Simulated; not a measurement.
All-electron atom: the iron ion Fe3+ in [Ne] 3p6 3d5 4s2 (not the ground configuration).

Calculated with a radial shooting solver on a logarithmic mesh with Libxc functionals: Dirac Kohn-Sham, BLYP, spin-unpolarised, spherical densities, finite nucleus; open shells fill j = l - 1/2 first; Fermi nuclear charge, rms radius 3.7377 fm.

Energy parts (eV):
| part | energy |
|---|---|
| total | -34363.581 |
| kinetic | 34841.723 |
| electron-nucleus | -80998.218 |
| Hartree | 13253.874 |
| exchange-correlation | -1460.959 |

Orbitals (lengths in bohr, moments of r in powers of bohr):
1s1/2: occ. 2; eigenvalue (eV) -7066.670; <r^4> 0.00005426
2s1/2: occ. 2; eigenvalue (eV) -882.6586; <r^4> 0.01231
2p1/2: occ. 2; eigenvalue (eV) -770.3533; <r^4> 0.009125
2p3/2: occ. 4; eigenvalue (eV) -757.8219; <r^4> 0.009529
3s1/2: occ. 0; eigenvalue (eV) -149.8315; <r^4> 0.7944
3p1/2: occ. 2; eigenvalue (eV) -116.3449; <r^4> 0.9858
3p3/2: occ. 4; eigenvalue (eV) -114.6318; <r^4> 1.023
3d3/2: occ. 4; eigenvalue (eV) -60.3560; <r^4> 1.892
3d5/2: occ. 1; eigenvalue (eV) -60.1384; <r^4> 1.912
4s1/2: occ. 2; eigenvalue (eV) -36.9669; <r^4> 35.84
4p1/2: occ. 0; eigenvalue (eV) -29.0013; <r^4> 58.18
4p3/2: occ. 0; eigenvalue (eV) -28.7701; <r^4> 59.78
4d3/2: occ. 0; eigenvalue (eV) -17.7072; <r^4> 180.2
4d5/2: occ. 0; eigenvalue (eV) -17.6833; <r^4> 181.2

The highest occupied level is 4s1/2 at -36.967 eV. The configuration is held as typed, so some empty levels lie below it. Summed over all electrons, <r^2> = 19.87 bohr^2, which gives a Langevin (diamagnetic) susceptibility term of -15.7 x 10^-6 cm^3/mol. The electron density at the nucleus is 1.494e+04 e/bohr^3. The density falls to 0.001 e/bohr^3 at r = 3.53 bohr.

Time and hardware: the run behind this took 0.14 s (wall time) on one thread of Arm Neoverse N1. The host was shared with other jobs.
